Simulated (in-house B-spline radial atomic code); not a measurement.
Inner levels of seaborgium as electrons are removed. A shift is the extra binding of the orbital against the neutral atom ([Rn] 5f14 6d4 7s2). The density at the nucleus is averaged over the nuclear charge. Computed with a radial B-spline atomic code at the basis-set limit: Dirac-Hartree-Fock, average of the configuration, finite nuclei.

For ions that NIST doesn't list, the configuration is carried over from the isoelectronic series.

```tsv
ion	configuration	shift of 1s1/2 (eV)	radius of 1s1/2 (bohr)	Σ<r²> (bohr²)	change of density at nucleus (bohr⁻³)
Sg85+	[Ar] 3d3	7756.89	0.010875	0.18594	-189009
Sg86+	[Ar] 3d2	8040.6	0.010875	0.17124	-180958
Sg87+	[Ar] 3d1	8326.88	0.010875	0.15683	-172801
Sg88+	[Ne] 3s2 3p6	8615.74	0.010875	0.1427	-164538
Sg89+	[Ne] 3s2 3p5	8940.68	0.010874	0.12618	-176168
Sg90+	[Ne] 3s2 3p4	9268	0.010872	0.1099	-188023
Sg91+	[Ne] 3s2 3p3	9597.71	0.010871	0.093836	-200106
Sg92+	[Ne] 3s2 3p2	9929.8	0.010869	0.077995	-212422
Sg93+	[Ne] 3s2 3p1	10264.3	0.010868	0.062374	-224975
Sg94+	[Ne] 3s2	10601.2	0.010866	0.046967	-237767
Sg95+	[Ne] 3s1	10942.1	0.010865	0.032811	-600172
Sg96+	[He] 2s2 2p6	11285.1	0.010864	0.018818	-967579
Sg97+	[He] 2s2 2p5	12076.5	0.010858	0.016385	-1.0145e+06
Sg98+	[He] 2s2 2p4	12874.1	0.010852	0.013999	-1.06249e+06
Sg99+	[He] 2s2 2p3	13678	0.010846	0.01166	-1.11157e+06
Sg100+	[He] 2s2 2p2	14488.3	0.01084	0.0093667	-1.16177e+06
Sg101+	[He] 2s2 2p1	15304.9	0.010833	0.0071184	-1.21311e+06
Sg102+	[He] 2s2	16127.9	0.010827	0.0049139	-1.26562e+06
Sg103+	[He] 2s1	16925.9	0.010826	0.0026093	-2.64043e+06
Sg104+	1s2	17729	0.01082	0.00033677	-4.03614e+06
Sg105+	1s1	20180.9	0.010763	0.0001666	-1.06045e+07
```

Timing: 22 timed runs behind this needed 0.09 to 2.9 s of wall time each (median 0.36 s), on one thread (processor not recorded).
